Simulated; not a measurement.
Trial structure: ScF2 (intended: SMILES [F][Sc][F]), all coordinates scaled by 1.25.

```xyz
3

Sc     0.8582     0.4214     0.2739
F     -0.6888     1.0744    -1.3050
F     -0.1695    -1.4958     1.0311
```
Charge 0, spin multiplicity 2.

**Question.** Does this structure survive relaxation with PBE/def2-TZVP, unrestricted, and what comes out?

**Answer.** After 6 energy evaluations the energy has fallen by 264.7 kJ/mol and the intended bonds are there. The end point (C2v): minimum.

Final geometry:
```xyz
3

Sc     0.5515     0.2711     0.1758
F     -0.5064     1.0064    -1.1258
F     -0.0452    -1.2775     0.9500
```

At the end point <S²> = 0.75. The multiplicity was held at 2; other spin states were not compared, and one may lie lower. Bonds are judged by distance (1.2 times the sum of covalent radii, 1.32 for bridging hydrogen, 1.5 where pieces are held stiffly; atoms across a flat four-ring of two O, N, S or halogen bridges, and doubly bridged s-block atoms, are not joined).
